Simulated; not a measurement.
Species: Am LIV. Configuration: [Kr] 4d6. Method: Dirac Kohn-Sham, PBE, spin-unpolarised, spherical densities, point nucleus; open shells are shared between the two j in proportion to 2j + 1; computed with a radial shooting solver on a logarithmic mesh with Libxc functionals.

Radial electron density D(r) = 4 pi r^2 rho(r):

r (bohr),D(r) (e/bohr)
0.001217,35.46
0.001373,40.91
0.001547,47.02
0.001745,53.81
0.001967,61.29
0.002218,69.43
0.002501,78.17
0.002797,86.78
0.003154,96.36
0.003556,106.1
0.004009,115.7
0.004521,124.8
0.005097,133.2
0.005747,140.2
0.006479,145.7
0.007306,149.1
0.008171,150.3
0.009213,149.4
0.01039,146.5
0.01171,142.3
0.01321,137.4
0.01489,133.3
0.01679,131.2
0.01893,132.2
0.02134,137.2
0.02387,145.4
0.02691,156.9
0.03035,169.2
0.03421,179.4
0.03858,184.5
0.04349,182.9
0.04904,174.8
0.05529,162.7
0.06234,151.5
0.06973,146.2
0.07862,148.6
0.08864,158.0
0.09995,168.4
0.1127,171.6
0.1271,161.5
0.1433,138.0
0.1615,108.4
0.1821,83.43
0.2037,70.99
0.2297,69.11
0.259,71.70
0.292,69.61
0.3292,58.58
0.3712,41.26
0.4185,23.88
0.4718,11.19
0.532,4.171
0.595,1.326
0.6709,0.2977
0.7564,0.04924
0.8529,0.005802
0.9616,0.0004685

D(r) has 4 maxima, at r = 0.00830, 0.0398, 0.110, 0.267 bohr, and minima at 0.0172, 0.0714, 0.221 bohr, inside which lie 2.08, 10.89, 29.37 electrons.

The run behind this took 0.11 s (wall time) on one thread (processor not recorded).
